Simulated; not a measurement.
Harmonic frequencies (cm⁻¹) at PBE0-D4/def2-TZVP from the program: 202, 207, 284, 426, 485, 495, 599, 656, 672, 789, 874, 875, 952, 1015, 1102, 1136, 1247, 1442, 1632, 2145, 2152, 3075, 3126, 3154.

Problem. Which molecule is it?
A. `Cl[C]1=C[CH2][GeH2]1`
B. `F/C=N\B[SiH3]`
C. `CC#[C][GeH2][Cl]`
D. `BB[SiH2]O`

Solution. A.

Wall times of runs on species here: PBE0-D4/def2-TZVP vibrational analysis (4 runs), 1.8 to 3.3 min each. They ran on 2 to 4 threads of various AMD EPYC and Arm Neoverse processors. Shared hosts; development build.
